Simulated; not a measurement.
Born–Oppenheimer molecular dynamics of ClH$_{3}$Sn (5 atoms, charge 0, multiplicity 1). It starts from a relaxed structure.

All numbers below come from RKS PBE0-D4/def2-SVP.

```
ensemble                      : NVE (velocity Verlet)
time step                     : 0.25 fs
steps asked                   : 166
starting velocities drawn for : 500 K
masses                        : H 2.014 u
seed                          : 418625
```

Frames 0.5 fs apart, positions in Å, forces in eV/Å.

Velocities at 22.5 fs (Å/ps):

```
Sn 0.08 0.30 -0.34
Cl 0.04 -0.09 -0.15
H -14.18 0.86 8.28
H 10.35 0.93 9.10
H -1.84 -18.20 5.49
```

```xyz
5
Properties=species:S:1:pos:R:3:forces:R:3 time_fs=22.5 energy_less_start_eV=0.106 T=226
Sn 0.000 0.007 -0.053 0.26 -0.05 -0.09
Cl 0.005 -0.013 2.332 -0.08 0.20 -0.45
H 1.664 -0.056 -0.520 -0.30 0.07 0.13
H -0.875 1.262 -0.840 0.17 0.21 0.40
H -0.867 -1.369 -0.505 -0.06 -0.44 0.02
5
Properties=species:S:1:pos:R:3:forces:R:3 time_fs=23 energy_less_start_eV=0.097 T=249
Sn 0.000 0.007 -0.053 0.14 -0.18 -0.06
Cl 0.005 -0.013 2.332 -0.08 0.20 -0.45
H 1.657 -0.056 -0.515 -0.19 0.06 0.10
H -0.869 1.262 -0.835 0.13 0.25 0.37
H -0.868 -1.378 -0.502 0.00 -0.34 0.04
5
Properties=species:S:1:pos:R:3:forces:R:3 time_fs=23.5 energy_less_start_eV=0.090 T=267
Sn 0.000 0.007 -0.053 0.02 -0.31 -0.02
Cl 0.005 -0.013 2.332 -0.08 0.20 -0.45
H 1.650 -0.055 -0.511 -0.08 0.06 0.07
H -0.864 1.263 -0.830 0.09 0.28 0.34
H -0.869 -1.388 -0.499 0.05 -0.23 0.06
5
Properties=species:S:1:pos:R:3:forces:R:3 time_fs=24 energy_less_start_eV=0.085 T=280
Sn 0.000 0.007 -0.054 -0.11 -0.44 0.03
Cl 0.005 -0.013 2.332 -0.08 0.20 -0.44
H 1.642 -0.054 -0.507 0.03 0.05 0.03
H -0.858 1.264 -0.824 0.05 0.31 0.31
H -0.870 -1.398 -0.496 0.10 -0.12 0.08
5
Properties=species:S:1:pos:R:3:forces:R:3 time_fs=24.5 energy_less_start_eV=0.083 T=287
Sn 0.000 0.007 -0.054 -0.24 -0.57 0.07
Cl 0.005 -0.013 2.332 -0.08 0.20 -0.44
H 1.634 -0.054 -0.502 0.15 0.04 -0.01
H -0.853 1.266 -0.818 0.01 0.34 0.28
H -0.871 -1.408 -0.493 0.15 -0.02 0.10
5
Properties=species:S:1:pos:R:3:forces:R:3 time_fs=25 energy_less_start_eV=0.082 T=288
Sn 0.000 0.007 -0.054 -0.37 -0.69 0.12
Cl 0.005 -0.013 2.332 -0.08 0.20 -0.43
H 1.627 -0.053 -0.498 0.28 0.03 -0.04
H -0.847 1.268 -0.812 -0.03 0.37 0.24
H -0.871 -1.418 -0.490 0.20 0.08 0.11
5
Properties=species:S:1:pos:R:3:forces:R:3 time_fs=25.5 energy_less_start_eV=0.084 T=285
Sn 0.000 0.007 -0.054 -0.50 -0.81 0.16
Cl 0.005 -0.013 2.331 -0.08 0.20 -0.43
H 1.620 -0.052 -0.493 0.40 0.03 -0.08
H -0.842 1.270 -0.805 -0.06 0.40 0.21
H -0.872 -1.428 -0.487 0.24 0.18 0.13
5
Properties=species:S:1:pos:R:3:forces:R:3 time_fs=26 energy_less_start_eV=0.087 T=277
Sn 0.000 0.007 -0.054 -0.62 -0.92 0.21
Cl 0.005 -0.013 2.331 -0.08 0.20 -0.42
H 1.613 -0.051 -0.489 0.51 0.02 -0.11
H -0.836 1.273 -0.798 -0.10 0.43 0.18
H -0.872 -1.438 -0.484 0.28 0.27 0.14
5
Properties=species:S:1:pos:R:3:forces:R:3 time_fs=26.5 energy_less_start_eV=0.091 T=266
Sn 0.000 0.008 -0.054 -0.73 -1.01 0.25
Cl 0.005 -0.013 2.331 -0.08 0.20 -0.41
H 1.607 -0.051 -0.485 0.62 0.01 -0.15
H -0.831 1.277 -0.791 -0.13 0.45 0.16
H -0.871 -1.448 -0.480 0.32 0.35 0.15
5
Properties=species:S:1:pos:R:3:forces:R:3 time_fs=27 energy_less_start_eV=0.095 T=254
Sn 0.000 0.008 -0.055 -0.83 -1.10 0.29
Cl 0.005 -0.013 2.330 -0.08 0.20 -0.40
H 1.602 -0.050 -0.481 0.72 0.00 -0.18
H -0.825 1.281 -0.784 -0.16 0.46 0.13
H -0.871 -1.457 -0.476 0.35 0.43 0.15
5
Properties=species:S:1:pos:R:3:forces:R:3 time_fs=27.5 energy_less_start_eV=0.100 T=241
Sn 0.000 0.008 -0.055 -0.92 -1.17 0.33
Cl 0.005 -0.013 2.330 -0.08 0.20 -0.39
H 1.598 -0.049 -0.477 0.81 0.00 -0.20
H -0.820 1.285 -0.776 -0.18 0.48 0.11
H -0.870 -1.466 -0.472 0.37 0.50 0.16
5
Properties=species:S:1:pos:R:3:forces:R:3 time_fs=28 energy_less_start_eV=0.105 T=231
Sn 0.000 0.008 -0.055 -0.99 -1.23 0.37
Cl 0.005 -0.012 2.330 -0.08 0.20 -0.39
H 1.595 -0.048 -0.474 0.88 -0.01 -0.23
H -0.816 1.290 -0.769 -0.21 0.48 0.09
H -0.868 -1.474 -0.468 0.39 0.56 0.16
```

Of the whole run (42 fs, mean temperature of the second half 281 K): The conserved energy stayed within 0.017 meV per atom of its start (net change 0.016 meV per atom), so the integration is sound. A run of 0.042 ps of so small a system gives no equilibrium averages.

Time of the run: 4.2 min on 1 thread of Arm Neoverse V2, with other jobs on the host, peak memory 0.11 GiB.
